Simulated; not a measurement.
Vertical ionisation energy (eV) of eight silicon and germanium compounds: PBE beside CAM-B3LYP, computed with an electronic-structure code for isolated molecules in the bases named; differences from unrounded values. The eight are the first of their class met in an unordered collection, after screening for sound electronic states; none was chosen by its value. Functionals give these values as differences of separate SCF runs (ΔSCF), EOM-CCSD as a root; each molecule has one DFT geometry for both levels.

```
molecule                                                            basis  CAM-B3LYP    PBE  difference
--------------------------------------------------------------  ---------  ---------  -----  ----------
Si(Cl)2(Me)(OH) (CH4Cl2OSi), SMILES C[Si](O)(Cl)Cl              def2-SVPD      11.50  10.62       -0.88
C₂H₅FOSi₂, SMILES O=C1C[SiH2][Si@@H]1F                          def2-SVPD       9.02   8.66       -0.35
Si(H)(SH)3 (H4S3Si), SMILES [SiH](S)(S)S                        def2-SVPD       9.73   9.07       -0.66
1-aminosilyl-2-silylethyne (C₂H₇NSi₂), SMILES N[SiH2]C#C[SiH3]  def2-SVPD       9.84   9.18       -0.67
GeF₂Cl₂, SMILES [F][Ge]([F])([Cl])[Cl]                          def2-SVPD      12.76  11.98       -0.79
CH₉NSi₂, SMILES CN([SiH3])[SiH3]                                def2-SVPD       8.99   8.65       -0.33
Si(F)2(GeH3)(OH) (F2GeH4OSi), SMILES [GeH3][Si](F)(O)F          def2-SVPD      11.49  10.98       -0.51
C₃H₉FSi₂, SMILES F[C@@]1(C[C@H]1[SiH3])[SiH3]                   def2-SVPD      10.22   9.67       -0.55
```

PBE lies below CAM-B3LYP in 8 and above it in 0 of the eight; the mean signed difference is -0.59 and the largest -0.88 eV.
